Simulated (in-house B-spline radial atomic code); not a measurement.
A radial electron density 4πr²n(r) was computed for an atom or ion in its tabulated ground configuration with a B-spline radial code for spherical atoms; method: Dirac-Kohn-Sham B97-1, spherical fractional occupations, exact exchange averaged over the configuration. Columns: r (bohr), 4πr²n(r) (electrons per bohr), bar.

```
  0.0002    4.185 #
0.000253    5.933 #
0.000321    8.337 ##
0.000407    11.57 ###
0.000516    15.91 ####
0.000654    21.63 #####
0.000828    29.08 ######
 0.00105    38.73 #########
 0.00133    50.81 ###########
 0.00169     65.8 ###############
 0.00214    83.21 ###################
 0.00271    102.7 #######################
 0.00343    122.9 ###########################
 0.00435    141.8 ################################
 0.00551    156.3 ###################################
 0.00698    163.3 ####################################
 0.00885    161.3 ####################################
  0.0112    152.3 ##################################
  0.0142      143 ################################
   0.018    143.3 ################################
  0.0228      159 ###################################
  0.0289    183.7 #########################################
  0.0366    197.5 ############################################
  0.0464    186.1 #########################################
  0.0588    164.4 #####################################
  0.0745    166.5 #####################################
  0.0945    191.1 ###########################################
    0.12    187.1 ##########################################
   0.152    144.6 ################################
   0.192      128 #############################
   0.244    145.7 ################################
   0.309    126.5 ############################
   0.391     75.4 #################
   0.496    52.69 ############
   0.628    50.34 ###########
   0.796    39.33 #########
    1.01    25.77 ######
    1.28    16.48 ####
    1.62    9.386 ##
    2.05    4.351 #
     2.6    1.849 
     3.3   0.9527 
    4.18   0.5573 
    5.29   0.2668 
    6.71  0.08416 
     8.5  0.01555 
    10.8 0.001457 
    13.7 6.459e-05
```

**Question.** Which atom or ion is it?
A. Es
B. Cf
C. Fm
D. Md

**Answer.** C. The area under the curve, ∫4πr²n dr = ∫r·4πr²n d(ln r) on this logarithmic grid, is 100 electrons, which only this option has. The configuration is [Rn] 5f12 7s2.

The run behind this took 6.6 s on one thread (processor not recorded).
